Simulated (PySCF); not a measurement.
NMR parameters of [Zr(CO)6]2-

[Zr(CO)6]2-, [C6O6Zr]2-.

Cartesian coordinates in Å; atom numbers follow the order of the lines, from 1:
```xyz
13

Zr    0.0076   -0.0041    0.0008
C    -0.0094   -0.0049    2.2274
O    -0.0292   -0.0048    3.3989
C    -0.0115   -0.0007   -2.2271
O    -0.0246    0.0052   -3.3985
C     2.2362   -0.0045    0.0047
O     3.4076   -0.0095    0.0090
C    -2.2198   -0.0064    0.0101
O    -3.3913   -0.0056    0.0166
C     0.0116    2.2242   -0.0005
O     0.0145    3.3955   -0.0003
C     0.0172   -2.2325   -0.0058
O     0.0219   -3.4041   -0.0133
```

Total charge -2.

GIAO calculations in PySCF on the PBE0-D3(BJ)/def2-SVP structure: isolated species, scalar relativity only through the core potential, equivalent atoms averaged; basis pcSseg-1 (def2-TZVP on Zr).

Problem. Give the isotropic shieldings (ppm) with B3LYP, PBE0.

Solution. 
```json
{"atoms": "O3/O5/O7/O9/O11/O13", "environment": "oxygen bonded to C", "B3LYP": "-91.8", "PBE0": "-88.9"}
{"atoms": "C2/C4/C6/C8/C10/C12", "environment": "carbon bonded to O, Zr", "B3LYP": "-62.5", "PBE0": "-56.5"}
{"atoms": "HOMO–LUMO gap (eV)", "environment": "–", "B3LYP": "2.88", "PBE0": "3.19"}
```

Problem. And the chemical shifts, against references computed in the same way?

Solution. 
| atoms | nucleus, reference | B3LYP | PBE0 |
| --- | --- | --- | --- |
| O3/O5/O7/O9/O11/O13 | $^{17}$O, H2O | 425.9 | 423.4 |
| C2/C4/C6/C8/C10/C12 | $^{13}$C, TMS | 241.7 | 241.0 |

Problem. Which part of the shielding of O3/O5/O7/O9/O11/O13 depends on the functional?

Solution. Diamagnetic: B3LYP 406, PBE0 405 ppm; paramagnetic: B3LYP -498, PBE0 -494 ppm.

The ion is multiply charged and has no counter-ions or solvent here.

Zr is described by an effective core potential, so it has no shielding of its own here; spin–orbit effects on the atoms bonded to it, which can be large, are absent, and the values of these neighbours are rough. Unscaled 17O shifts of doubly bonded oxygen tend to come out too high, by tens of ppm or more. Experimental scales use liquid or dissolved standards, which lie at an offset from isolated H2O (liquid H2O: subtract about 36 ppm).

Wall time of the runs with 13 atoms in the input: B3LYP/pcSseg-1 Zr:def2-TZVP NMR shielding, 89 s; PBE0/pcSseg-1 Zr:def2-TZVP NMR shielding, 2 min. They ran on one thread of AMD EPYC. Each time covers all that its run computed. The hosts were shared, so the times are rough.
